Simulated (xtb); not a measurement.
The aim was a calculation of spiropentane (C5H8), singlet, geometry from GFN2-xTB with GFN2-xTB in xtb.

Input for xtb:
```
$ xtb mol.xyz --gfn 2 --chrg 1 --uhf 0 --json

# file mol.xyz
13

C     -0.00000000     0.00000000    -0.00000000
C     -0.00182361     0.75712103     1.26951912
C     -0.00724090    -0.75692178     1.26961859
C      0.76154884    -0.00280807    -1.26686616
C     -0.75248433     0.00260883    -1.27227155
H     -0.90565533     1.26977259     1.56649558
H      0.90350969     1.26329978     1.57295465
H     -0.91471785    -1.26305341     1.56666197
H      0.89444717    -1.26952623     1.57312105
H      1.26877238    -0.90924239    -1.56522757
H      1.27524566     0.89993416    -1.56534643
H     -1.26403750    -0.90018052    -1.57427020
H     -1.25756421     0.90899603    -1.57438905
```

The log (banner, timings and long lists left out):

```
   ID    Z sym.   atoms
    1    6 C      1-5
    2    1 H      6-13

           -------------------------------------------------
          |                Calculation Setup                |
           -------------------------------------------------

           -------------------------------------------------
          |                 G F N 2 - x T B                 |
           -------------------------------------------------

          ...................................................
          :                      SETUP                      :
          :.................................................:
          :  # basis functions                  28          :
          :  # atomic orbitals                  28          :
          :  # shells                           18          :
          :  # electrons                        27          :
          :  max. iterations                   250          :
          :  Hamiltonian                  GFN2-xTB          :
          :  restarted?                      false          :
          :  GBSA solvation                  false          :
          :  PC potential                    false          :
          :  electronic temp.          300.0000000     K    :
          :  accuracy                    1.0000000          :
          :  -> integral cutoff          0.2500000E+02      :
          :  -> integral neglect         0.1000000E-07      :
          :  -> SCF convergence          0.1000000E-05 Eh   :
          :  -> wf. convergence          0.1000000E-03 e    :
          :  Broyden damping             0.4000000          :
          :  net charge                          1          :
          :  unpaired electrons                  0          :
          ...................................................

 iter      E             dE          RMSdq      gap      omega  full diag
   1    -14.4201380 -0.144201E+02  0.288E+00    9.75       0.0  T
   2    -14.4233550 -0.321701E-02  0.303E+00    9.67       1.0  T
   3    -14.4483670 -0.250120E-01  0.139E+00    9.72       1.0  T
   4    -14.4487682 -0.401157E-03  0.359E-01    9.71       1.0  T
   5    -14.4491372 -0.369019E-03  0.879E-02    9.71       1.0  T
   6    -14.4491414 -0.420265E-05  0.236E-02    9.71       1.2  T
   7    -14.4491432 -0.177278E-05  0.525E-03    9.71       5.3  T
   8    -14.4491433 -0.761892E-07  0.782E-04    9.71      35.5  T
   9    -14.4491433 -0.705345E-09  0.373E-04    9.71      74.3  T

[...]
         :: total energy             -14.199383766289 Eh    ::
[...]
    13   1 H        0.926     0.135     1.499     1.915

 Mol. C6AA /au·bohr⁶  :       1062.061288
 Mol. C8AA /au·bohr⁸  :      24556.758944
 Mol. α(0) /au        :         47.819927

Wiberg/Mayer (AO) data.
largest (>0.10) Wiberg bond orders for each atom

 ---------------------------------------------------------------------------
     #   Z sym  total        # sym  WBO       # sym  WBO       # sym  WBO
 ---------------------------------------------------------------------------
     1   6 C    3.598 --     4 C    0.890     5 C    0.890     2 C    0.890
                             3 C    0.890
     2   6 C    3.757 --     3 C    0.968     7 H    0.926     6 H    0.926
                             1 C    0.890
     3   6 C    3.757 --     2 C    0.968     9 H    0.926     8 H    0.926
                             1 C    0.890
     4   6 C    3.757 --     5 C    0.968    11 H    0.926    10 H    0.926
                             1 C    0.890
     5   6 C    3.757 --     4 C    0.968    13 H    0.926    12 H    0.926
                             1 C    0.890
     6   1 H    0.955 --     2 C    0.926
     7   1 H    0.955 --     2 C    0.926
     8   1 H    0.955 --     3 C    0.926
     9   1 H    0.955 --     3 C    0.926
    10   1 H    0.955 --     4 C    0.926
    11   1 H    0.955 --     4 C    0.926
    12   1 H    0.955 --     5 C    0.926
    13   1 H    0.955 --     5 C    0.926
 ---------------------------------------------------------------------------

Topologies differ in total number of bonds
Writing topology from bond orders to xtbtopo.mol

molecular dipole:
                 x           y           z       tot (Debye)
 q only:       -0.000      -0.000       0.000
   full:       -0.000      -0.000       0.000       0.000
molecular quadrupole (traceless):
                xx          xy          yy          xz          yz          zz
 q only:       -1.954      -0.000      -1.954      -0.021       0.000       3.908
  q+dip:       -1.145      -0.000      -1.145      -0.012       0.000       2.291
   full:       -1.441      -0.000      -1.441      -0.015       0.000       2.881

           -------------------------------------------------
          | TOTAL ENERGY              -14.199383766289 Eh   |
          | GRADIENT NORM               0.027595948753 Eh/α |
          | HOMO-LUMO GAP               9.713877511661 eV   |
           -------------------------------------------------

normal termination of xtb
```

Q: Diagnose this run.

A: The charge was typed as 1. The run ends without an error, but with the wrong result: -14.19938 Eh against -14.72330 Eh for the correct input (328.8 kcal/mol). Signs: the setup block shows net charge 1 and 27 electrons, an odd count that cannot be a singlet; gradient norm 0.028 Eh/bohr in place of 0.000 Eh/bohr. The printed gap hardly moves (9.71 eV in place of 9.73 eV) and gives no warning. Mend: --chrg 0.
```diff
-$ xtb mol.xyz --gfn 2 --chrg 1 --uhf 0 --json
+$ xtb mol.xyz --gfn 2 --chrg 0 --uhf 0 --json
```
